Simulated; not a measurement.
All-electron atom: Pu2+ in [Rn] 5f6 (the NIST ground configuration). Method: Dirac Kohn-Sham, revPBE, spin-unpolarised, spherical densities, finite nucleus; open shells fill j = l - 1/2 first; Fermi nuclear charge, rms radius 5.8948 fm; computed with a radial shooting solver on a logarithmic mesh with Libxc functionals.

Unscreened Slater integrals over Kohn-Sham orbitals (cm^-1). Large and small components are both included. Empty in this configuration: 5f7/2.

integral          value
F0(5f5/2,5f5/2)  146700
F2(5f5/2,5f5/2)   70996
F4(5f5/2,5f5/2)   45693
F0(5f5/2,6p3/2)  119680
F2(5f5/2,6p3/2)   53208
G2(5f5/2,6p3/2)   36812
G4(5f5/2,6p3/2)   26730
F0(5f5/2,6p1/2)  131850
G2(5f5/2,6p1/2)   48151
F0(5f5/2,6s1/2)  141040
G3(5f5/2,6s1/2)   45893
F0(5f5/2,5f7/2)  144230
F2(5f5/2,5f7/2)   69610
F4(5f5/2,5f7/2)   44741
G2(5f5/2,5f7/2)   69528
G4(5f5/2,5f7/2)   44700
G6(5f5/2,5f7/2)   32565
F0(6p3/2,6p3/2)  107540
F2(6p3/2,6p3/2)   58793
F0(6p3/2,6p1/2)  114630
G2(6p3/2,6p1/2)   58746
F0(6p3/2,6s1/2)  119380
G1(6p3/2,6s1/2)   69823
F0(6p3/2,5f7/2)  118420
F2(6p3/2,5f7/2)   53381
G2(6p3/2,5f7/2)   37968
G4(6p3/2,5f7/2)   27401
F0(6p1/2,6p1/2)  124030
F0(6p1/2,6s1/2)  130580
G1(6p1/2,6s1/2)   89585
F0(6p1/2,5f7/2)  130160
G4(6p1/2,5f7/2)   34675
F0(6s1/2,6s1/2)  138600
F0(6s1/2,5f7/2)  138990
G3(6s1/2,5f7/2)   45987
F0(5f7/2,5f7/2)  141860
F2(5f7/2,5f7/2)   68341
F4(5f7/2,5f7/2)   43881
F6(5f7/2,5f7/2)   31950

Cost: the run behind this took 0.28 s of wall time on one thread (processor not recorded).
